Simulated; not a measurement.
C₁₆H₃₀CoN₂O₄⁻, that is Co(tmeda)(acac)2 with one electron more. Total charge -1; triplet. Geometry PBE-D4/def2-SVP, that of the neutral quartet.

Cartesian coordinates in Å:
```
Co -0.162 0.054 0.079
N -1.577 -0.652 1.661
C -2.344 -1.792 1.145
C -0.832 -1.052 2.862
C -2.426 0.523 1.915
C -2.811 1.240 0.623
N -1.631 1.731 -0.107
C -1.061 2.938 0.506
C -1.934 1.982 -1.522
H -3.083 -2.159 1.899
H -1.646 -2.613 0.894
H -2.870 -1.517 0.213
H -1.516 -1.384 3.681
H -0.212 -0.202 3.201
H -0.148 -1.880 2.595
H -1.855 1.210 2.570
H -3.353 0.243 2.476
H -3.522 2.071 0.856
H -3.349 0.541 -0.049
H -1.777 3.794 0.456
H -0.133 3.210 -0.031
H -0.783 2.746 1.557
H -2.687 2.798 -1.644
H -0.998 2.264 -2.039
H -2.302 1.047 -1.983
O 0.999 -1.601 0.297
C 1.259 -2.419 -0.648
C 2.448 -3.333 -0.418
C 0.526 -2.527 -1.858
C -0.632 -1.780 -2.177
C -1.340 -2.043 -3.493
O -1.165 -0.885 -1.433
H 2.618 -4.045 -1.247
H 3.357 -2.712 -0.278
H 2.305 -3.898 0.526
H 0.862 -3.277 -2.588
H -0.901 -2.882 -4.064
H -1.298 -1.125 -4.117
H -2.413 -2.250 -3.304
O 0.908 0.970 1.558
C 2.147 1.272 1.443
C 2.882 1.529 2.745
C 2.852 1.391 0.221
C 2.282 1.225 -1.068
C 3.149 1.446 -2.294
O 1.069 0.902 -1.299
H 3.924 1.869 2.599
H 2.330 2.286 3.340
H 2.890 0.596 3.347
H 3.913 1.672 0.274
H 4.182 1.755 -2.049
H 2.682 2.214 -2.944
H 3.179 0.508 -2.886
```

B3LYP takes the VWN-RPA correlation. Single mean-field runs in def2-TZVP are fitted with def2-universal-jkfit. At HF/def2-TZVP, r2SCAN-D4/def2-TZVP, r2SCANh-D4/def2-TZVP, B3LYP-D4/def2-TZVP and others the charge -1 triplet is spin-contaminated (final ⟨S²⟩ up to 3.17, 2.00 for a pure state). At r2SCAN-D4/def2-TZVP, r2SCANh-D4/def2-TZVP, B3LYP-D4/def2-TZVP, PBE0-D4/def2-TZVP the highest occupied level of the charge -1 triplet lies above zero (up to 1.70 eV). Energy differences disagree on whether the electron is bound (positive means bound): 0.11 eV (vertical, against the charge 0 quartet, at r2SCAN-D4/def2-TZVP), but -0.16 eV at r2SCANh-D4/def2-TZVP.

(1) Estimate the α-spin orbital energies around the gap (eV) with HF/def2-TZVP, r2SCAN-D4/def2-TZVP, r2SCANh-D4/def2-TZVP, B3LYP-D4/def2-TZVP, PBE0-D4/def2-TZVP.

## Answers

(1) 
```csv
orbital,HF/def2-TZVP,r2SCAN-D4/def2-TZVP,r2SCANh-D4/def2-TZVP,B3LYP-D4/def2-TZVP,PBE0-D4/def2-TZVP
HOMO−9,-8.80,-2.64,-3.26,-3.67,-4.01
HOMO−8,-7.90,-2.09,-2.73,-3.16,-3.56
HOMO−7,-7.77,-1.83,-2.42,-2.84,-3.46
HOMO−6,-7.47,-1.39,-1.92,-2.34,-3.14
HOMO−5,-7.06,-1.26,-1.84,-2.25,-2.83
HOMO−4,-6.85,-0.42,-1.63,-1.90,-2.51
HOMO−3,-6.19,0.03,-1.00,-1.56,-2.05
HOMO−2,-5.30,0.46,-0.63,-1.13,-1.63
HOMO−1,-4.86,0.62,-0.39,-0.75,-1.44
HOMO,-3.62,0.87,-0.13,-0.49,-1.22
LUMO,6.06,2.75,3.17,3.24,3.56
LUMO+1,6.17,2.77,3.18,3.24,3.58
LUMO+2,6.46,3.56,3.80,3.49,3.76
LUMO+3,6.64,4.10,4.33,3.95,4.24
LUMO+4,6.88,4.16,4.39,3.97,4.26
LUMO+5,7.25,4.26,4.49,4.06,4.37
β HOMO,-0.17,1.70,1.61,1.42,1.48
β LUMO,6.06,2.41,2.58,2.79,2.88
```

Cost: 5 timed runs behind this (inputs of 53 atoms) took 22 to 37 s of wall time each (median 26 s), on one NVIDIA H100 GPU, with 2 threads of AMD EPYC 7R13. For example: PBE0-D4/def2-TZVP single point, 22 s; B3LYP-D4/def2-TZVP single point, 26 s; r2SCAN-D4/def2-TZVP single point, 31 s; r2SCANh-D4/def2-TZVP single point, 37 s. Launch command: `dft run in.yaml --threads 2 --pin off --events-out ev --progress --plain --max-ram 32768MiB --backend cuda --devices 0, --max-vram 18GiB`. This isn't a like-for-like benchmark. The hosts and some GPUs were shared with other jobs. The program was a development build.
